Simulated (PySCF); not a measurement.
AuCl, charge +1, doublet, at a GFN2-xTB geometry (such geometries of metal compounds can be far from the true shape) (the multiplicity is a formal guess) (core potentials on Au).

PySCF was given this input:
```python
from pyscf import gto, scf, dft

mol = gto.Mole()
mol.atom = '''
    Au   -0.000000   -0.000000   -0.394690
    Cl    0.000000    0.000000    1.834149
'''
mol.basis = 'def2-tzvp'
mol.ecp = {'Au': 'def2-tzvp'}
mol.charge = 1
mol.spin = 1
mol.verbose = 4
mol.build()

mf = dft.UKS(mol)
mf.xc = 'r2scan'
mf.kernel()
```

Q: Predict the <S^2> from PySCF with R2SCAN/def2-TZVP.

A: 0.757

Q: Predict the Mulliken (on the basis functions themselves) charges in atom order from R2SCAN/def2-TZVP.

A: Au1 0.84, Cl2 0.16

Q: Estimate the total energy that R2SCAN/def2-TZVP returns for this input.

A: -595.6030 Eh

Q: Predict the HOMO energy from R2SCAN/def2-TZVP.

A: -14.35 eV

Q: Predict the nuclear repulsion energy from R2SCAN/def2-TZVP.

A: 76.6876 Eh

Q: Give the number of basis functions at the level R2SCAN/def2-TZVP.

A: 77

These values belong to the state on which the SCF converged, which isn't shown to be the lowest.
